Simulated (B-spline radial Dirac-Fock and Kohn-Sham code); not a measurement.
## Elastic electron scattering at 1.5 keV, Lu to Cm

Level of theory: relativistic (Dirac) partial waves in the static field of the Dirac-Fock atom with Furness-McCarthy exchange, without polarisation or absorption potentials; an atomic code on a B-spline grid. σ_tr1 and σ_tr2 weight the cross section with 1 − P₁ and 1 − P₂ of cos θ; "backward" is the share scattered beyond 90°.

```
 Z  element  σ (a₀²)  σ_tr1 (a₀²)  σ_tr2 (a₀²)  backward (%)  dσ/dΩ at 90° (a₀²/sr)
71       Lu     8.50         1.63         1.42           8.6                 0.0534
72       Hf     8.56         1.64         1.43           8.6                 0.0501
73       Ta     8.55         1.66         1.44           8.7                 0.0468
74        W     8.49         1.67         1.45           8.9                 0.0436
75       Re     8.40         1.69         1.47           9.0                 0.0404
76       Os     8.29         1.70         1.48           9.2                 0.0373
77       Ir     8.16         1.71         1.49           9.4                 0.0344
78       Pt     7.61         1.72         1.50            10                 0.0313
79       Au     7.47         1.73         1.52            10                 0.0288
80       Hg     7.72         1.75         1.54            10                 0.0267
81       Tl     8.43         1.76         1.57           9.3                 0.0250
82       Pb     8.91         1.78         1.59           8.9                 0.0236
83       Bi     9.26         1.80         1.62           8.6                 0.0226
84       Po     9.50         1.82         1.65           8.4                 0.0219
85       At     9.66         1.83         1.69           8.3                 0.0215
86       Rn     9.76         1.85         1.72           8.2                 0.0216
87       Fr     11.6         1.87         1.76           6.9                 0.0222
88       Ra     13.1         1.89         1.80           6.2                 0.0231
89       Ac     13.6         1.92         1.84           6.0                 0.0245
90       Th     13.8         1.94         1.89           5.9                 0.0264
91       Pa     13.0         1.95         1.89           6.3                 0.0291
92        U     12.7         1.96         1.92           6.4                 0.0324
93       Np     12.4         1.97         1.93           6.6                 0.0364
94       Pu     11.6         1.98         1.94           7.1                 0.0415
95       Am     11.3         1.99         1.95           7.3                 0.0471
96       Cm     11.6         2.00         1.98           7.2                 0.0529
```

Values without a named source are computed, but for edge energies of neutral atoms, which are taken from tables.
